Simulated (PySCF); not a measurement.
Atoms are numbered as in `[CH3:1][Si:2]([CH3:3])([F:4])[GeH3:5]`; H(Xn) means a hydrogen on atom n.

Geometry: PBE0-D3(BJ)/def2-SVP; GIAO shifts from PySCF 2.14, gas phase, non-relativistic, averaged over equivalent atoms.

At PBE0/6-31G* (110 basis functions, 13 s wall time on 1 thread of an Arm Neoverse V2, shared host):
| atoms | δ (ppm) |
| --- | --- |
| C1/C3 | 3.9 |
| Si2 | 52.2 |
| F4 | -171.0 |
| Ge5 | -285.3 |
| H(Ge5) | 3.53 |
| H(C1)/H(C3) | 0.37 |

Scale: 13C (σref 194.14), 29Si (σref 418.09), 1H (σref 31.96) vs TMS; 19F (σref 198.90) against CFCl3; 73Ge (σref 1540.98) vs GeMe4 (reference shieldings calculated alike).

**Question.** Predict the values at BHandHLYP/pcSseg-1 on the same geometry.

**Answer.** 
```
      atoms  δ at BHandHLYP/pcSseg-1  change
      C1/C3                      3.0    -0.9
        Si2                     47.2    -5.0
         F4                   -172.9    -1.9
        Ge5                   -339.8   -54.5
     H(Ge5)                     3.24   -0.29
H(C1)/H(C3)                     0.44   +0.07
```

Scale: TMS for 13C (183.98 ppm), 29Si (358.43 ppm), 1H (31.44 ppm); 19F (204.31 ppm) vs CFCl3; 73Ge (1373.74 ppm) against GeMe4 (reference shieldings calculated alike).

The largest change is at Ge5 (germanium bonded to Si, 3 H). Cost: 161 basis functions, 21 s wall time on 1 thread of an Arm Neoverse V2, shared host.

Relativistic effects, spin–orbit coupling among them, are left out; they matter for Ge and for the light atoms bonded to it. Unscaled 19F shifts against computed CFCl3 carry errors that often reach 10 to 50 ppm.
